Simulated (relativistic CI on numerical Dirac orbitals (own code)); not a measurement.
# Calculated levels, Pa V

Calculated at this level of theory: Dirac-Coulomb-Breit CI, separate exchange-only KLI orbitals for each configuration, model QED (radiative potential, 1s self-energy scaled to tabulated hydrogen-like ionisation energies), valence Slater integrals scaled by 0.85, P86 correlation energy added to each configuration (own radial code, finite nucleus).

Configuration list (outside the closed core [Xe] 4f14 5d10 6s2): 5f6p⁶, 6p⁶6d, 6p⁶7s, 5f6p⁵6d, 6p⁶7p, 6p⁶5g, 5f²6p⁵, 6p⁶7d, 6p⁶8s, 6p⁶6f, 6p⁶8p, 5f6p⁵6f, 5f6p⁵7s, 6p⁶7f. Double excitations out of closed p, d and f shells are left out; levels of such configurations are missing from the list, as are those of other unlisted configurations, and high levels can miss mixing partners.

The lowest level is 5f6p⁶ ²F°5/2, with 99 % of that term; Hund's rules for 5f6p⁶ give ²F° with J = 5/2, in agreement.

| No. | Configuration | Term | J | E (cm⁻¹) | % | jj configuration (%) |
| --- | --- | --- | --- | --- | --- | --- |
| 1 | 5f6p⁶ | ²F° | 5/2 | 0.0 | 99 | 5f5/2 (99) |
| 2 | 5f6p⁶ | ²F° | 7/2 | 5452.0 | 99 | 5f7/2 (99) |
| 3 | 6p⁶6d | ²D | 3/2 | 43806.2 | 98 | 6d3/2 (98) |
| 4 | 6p⁶6d | ²D | 5/2 | 50273.8 | 98 | 6d5/2 (98) |
| 5 | 6p⁶7s | ²S | 1/2 | 79412.2 | 99 | 7s (99) |
| 6 | 6p⁶7p | ²P° | 1/2 | 124163.5 | 100 | 7p1/2 (100) |
| 7 | 5f²(3H)6p⁵ | ⁴G° | 5/2 | 128919.1 | 91 | 5f5/2^2 6p3/2^3 (87) |
| 8 | 5f²(3H)6p⁵ | ⁴G° | 7/2 | 132297.4 | 79 | 5f5/2^2 6p3/2^3 (52) |
| 9 | 5f²(3H)6p⁵ | ⁴G° | 9/2 | 136224.5 | 71 | 5f5/2 5f7/2 6p3/2^3 (83) |
| 10 | 5f²(3H)6p⁵ | ⁴I° | 11/2 | 138478.5 | 46 | 5f5/2^2 6p3/2^3 (90) |
| 11 | 5f²(3F)6p⁵ | ⁴D° | 3/2 | 138690.3 | 51 | 5f5/2^2 6p3/2^3 (76) |
| 12 | 5f²(3F)6p⁵ | ⁴F° | 5/2 | 139422.9 | 43 | 5f5/2 5f7/2 6p3/2^3 (51) |
| 13 | 5f²(3H)6p⁵ | ⁴I° | 13/2 | 139836.0 | 76 | 5f5/2 5f7/2 6p3/2^3 (99) |
| 14 | 6p⁶7p | ²P° | 3/2 | 140073.4 | 91 | 7p3/2 (91) |
| 15 | 5f²(3F)6p⁵ | ⁴D° | 7/2 | 140439.2 | 35 | 5f5/2 5f7/2 6p3/2^3 (71) |
| 16 | 5f²(3F)6p⁵ | ⁴G° | 11/2 | 140518.8 | 72 | 5f5/2 5f7/2 6p3/2^3 (56) |
| 17 | 5f²(3F)6p⁵ | ⁴D° | 1/2 | 140673.2 | 93 | 5f5/2^2 6p3/2^3 (62) |
| 18 | 5f²(3H)6p⁵ | ⁴I° | 15/2 | 141352.0 | 98 | 5f7/2^2 6p3/2^3 (75) |
| 19 | 5f²(3H)6p⁵ | ²H° | 9/2 | 141431.2 | 29 | 5f5/2^2 6p3/2^3 (86) |
| 20 | 5f²(1G)6p⁵ | ²F° | 5/2 | 142585.2 | 47 | 5f5/2 5f7/2 6p3/2^3 (72) |
| 21 | 5f²(3F)6p⁵ | ⁴F° | 7/2 | 143695.8 | 29 | 5f5/2 5f7/2 6p3/2^3 (73) |
| 22 | 5f²(3F)6p⁵ | ⁴F° | 9/2 | 145860.5 | 45 | 5f5/2 5f7/2 6p3/2^3 (86) |
| 23 | 5f²(1G)6p⁵ | ²H° | 11/2 | 147710.4 | 67 | 5f5/2 5f7/2 6p3/2^3 (66) |
| 24 | 5f²(3H)6p⁵ | ²H° | 11/2 | 148351.4 | 35 | 5f5/2 5f7/2 6p3/2^3 (75) |
| 25 | 5f²(3F)6p⁵ | ²G° | 7/2 | 148403.4 | 36 | 5f5/2^2 6p3/2^3 (75) |
| 26 | 5f²(3F)6p⁵ | ²D° | 3/2 | 148769.7 | 40 | 5f5/2 5f7/2 6p3/2^3 (75) |
| 27 | 5f²(1G)6p⁵ | ²G° | 9/2 | 149408.2 | 43 | 5f5/2 5f7/2 6p3/2^3 (52) |
| 28 | 5f²(3P)6p⁵ | ⁴P° | 5/2 | 149877.2 | 50 | 5f5/2 5f7/2 6p3/2^3 (66) |
| 29 | 5f²(3F)6p⁵ | ²G° | 7/2 | 151403.7 | 59 | 5f5/2 5f7/2 6p3/2^3 (81) |
| 30 | 5f²(3F)6p⁵ | ²G° | 9/2 | 151823.3 | 43 | 5f5/2 5f7/2 6p3/2^3 (59) |
| 31 | 5f²(3H)6p⁵ | ⁴H° | 13/2 | 152079.0 | 65 | 5f7/2^2 6p3/2^3 (81) |
| 32 | 5f²(3P)6p⁵ | ⁴P° | 3/2 | 153737.8 | 34 | 5f5/2 5f7/2 6p3/2^3 (55) |
| 33 | 5f²(1I)6p⁵ | ²K° | 15/2 | 154157.2 | 98 | 5f5/2 5f7/2 6p3/2^3 (75) |
| 34 | 5f²(3F)6p⁵ | ⁴G° | 11/2 | 154181.6 | 57 | 5f7/2^2 6p3/2^3 (63) |
| 35 | 5f²(1D)6p⁵ | ²D° | 5/2 | 155444.6 | 36 | 5f5/2 5f7/2 6p3/2^3 (47) |
| 36 | 5f²(1G)6p⁵ | ²F° | 5/2 | 156552.7 | 29 | 5f7/2^2 6p3/2^3 (68) |
| 37 | 5f²(1D)6p⁵ | ²F° | 7/2 | 157729.0 | 27 | 5f7/2^2 6p3/2^3 (62) |
| 38 | 5f²(1I)6p⁵ | ²H° | 9/2 | 158076.9 | 75 | 5f5/2 5f7/2 6p3/2^3 (50) |
| 39 | 5f²(1D)6p⁵ | ²P° | 1/2 | 159429.2 | 44 | 5f5/2 5f7/2 6p3/2^3 (82) |
| 40 | 5f²(3P)6p⁵ | ⁴P° | 3/2 | 159964.1 | 29 | 5f5/2 5f7/2 6p3/2^3 (56) |
| 41 | 5f²(1D)6p⁵ | ²F° | 7/2 | 160573.8 | 70 | 5f5/2 5f7/2 6p3/2^3 (65) |
| 42 | 5f6p⁵6d | ⁴G | 5/2 | 160931.1 | 92 | 5f5/2 6p3/2^3 6d3/2 (94) |
| 43 | 5f²(3F)6p⁵ | ²F° | 5/2 | 162602.3 | 38 | 5f5/2 5f7/2 6p3/2^3 (70) |
| 44 | 5f²(3H)6p⁵ | ²G° | 9/2 | 163204.1 | 55 | 5f5/2 5f7/2 6p3/2^3 (54) |
| 45 | 5f²(1D)6p⁵ | ²P° | 1/2 | 165676.1 | 59 | 5f7/2^2 6p3/2^3 (70) |
| 46 | 5f²(1I)6p⁵ | ²I° | 13/2 | 166202.1 | 59 | 5f5/2 5f7/2 6p3/2^3 (80) |
| 47 | 5f6p⁵6d | ⁴G | 7/2 | 166346.7 | 79 | 5f5/2 6p3/2^3 6d3/2 (55) |
| 48 | 5f²(3P)6p⁵ | ²D° | 3/2 | 167802.1 | 75 | 5f5/2 5f7/2 6p3/2^3 (54) |
| 49 | 5f²(1I)6p⁵ | ²H° | 11/2 | 168033.7 | 46 | 5f5/2 5f7/2 6p3/2^3 (54) |
| 50 | 5f²(3P)6p⁵ | ⁴D° | 7/2 | 168490.7 | 46 | 5f7/2^2 6p3/2^3 (88) |
| 51 | 5f²(3P)6p⁵ | ²D° | 5/2 | 169138.4 | 52 | 5f5/2 5f7/2 6p3/2^3 (54) |
| 52 | 5f6p⁵6d | ⁴D | 1/2 | 169814.6 | 85 | 5f5/2 6p3/2^3 6d3/2 (84) |
| 53 | 5f6p⁵6d | ⁴F | 3/2 | 170042.7 | 51 | 5f5/2 6p3/2^3 6d3/2 (82) |
| 54 | 5f6p⁵6d | ⁴F | 5/2 | 170852.0 | 35 | 5f5/2 6p3/2^3 6d3/2 (77) |
| 55 | 5f6p⁵6d | ⁴F | 3/2 | 171166.1 | 60 | 5f5/2 6p3/2^3 6d3/2 (71) |
| 56 | 5f6p⁵6d | ⁴G | 9/2 | 172027.4 | 71 | 5f7/2 6p3/2^3 6d3/2 (50) |
| 57 | 5f²(3P)6p⁵ | ²P° | 1/2 | 172072.4 | 63 | 5f5/2 5f7/2 6p3/2^3 (61) |
| 58 | 5f6p⁵6d | ²H | 11/2 | 172722.7 | 42 | 5f5/2 6p3/2^3 6d3/2 (87) |
| 59 | 5f6p⁵6d | ⁴D | 5/2 | 172936.0 | 43 | 5f5/2 6p3/2^3 6d5/2 (80) |
| 60 | 5f6p⁵6d | ²F | 7/2 | 172996.7 | 36 | 5f7/2 6p3/2^3 6d3/2 (56) |
| 61 | 5f6p⁵6d | ⁴F | 5/2 | 173456.0 | 58 | 5f5/2 6p3/2^3 6d3/2 (58) |
| 62 | 5f6p⁵6d | ⁴F | 7/2 | 174202.9 | 42 | 5f5/2 6p3/2^3 6d3/2 (34) |
| 63 | 5f²(3P)6p⁵ | ²P° | 3/2 | 175402.8 | 44 | 5f7/2^2 6p3/2^3 (62) |
| 64 | 5f6p⁵6d | ⁴I | 13/2 | 175423.0 | 77 | 5f5/2 6p3/2^3 6d5/2 (53) |
| 65 | 5f6p⁵6d | ⁴G | 11/2 | 175735.5 | 41 | 5f7/2 6p3/2^3 6d3/2 (50) |
| 66 | 5f6p⁵6d | ⁴P | 3/2 | 176851.6 | 32 | 5f5/2 6p3/2^3 6d5/2 (77) |
| 67 | 5f6p⁵6d | ²G | 9/2 | 176937.8 | 33 | 5f5/2 6p3/2^3 6d3/2 (53) |
| 68 | 5f6p⁵6d | ⁴F | 7/2 | 177022.6 | 56 | 5f5/2 6p3/2^3 6d5/2 (55) |
| 69 | 5f6p⁵6d | ⁴I | 15/2 | 177608.2 | 100 | 5f7/2 6p3/2^3 6d5/2 (100) |
| 70 | 5f6p⁵6d | ²H | 11/2 | 179092.4 | 42 | 5f7/2 6p3/2^3 6d5/2 (81) |

Energies count from the lowest computed level; ° marks odd parity. Percentages are summed over parent terms; the parents shown are those of the largest component, closed shells are left out there. Filled j subshells are mostly left out of the jj labels.

The mean weight of the leading LS term, summed over parents, in these 70 levels is 59 %, and that of the leading jj configuration (from the same eigenvectors) 71 %, so jj coupling describes them better and the LS labels are nominal.

At this charge configurations can still be misplaced by up to about 7 % of their energy. Levels and lines within the n = 5 or 6 shells can be off by up to 10 % or somewhat more, and those that change n by about 2 %, since core polarisation is missing. Levels that differ in their count of f electrons can be misplaced by several ten thousand cm⁻¹, since the correlation energy of f electrons is missing or only estimated; rates across such gaps can be off by orders of magnitude.

LS names give the leading component of a level, which can be under half, so a name can repeat, a term be missing and a line seem to break the LS rules.

Cost: the calculation behind this took 2.2 s on one thread of Intel Xeon Platinum 8375C (Ice Lake). The host was shared with other jobs, which can slow a run.
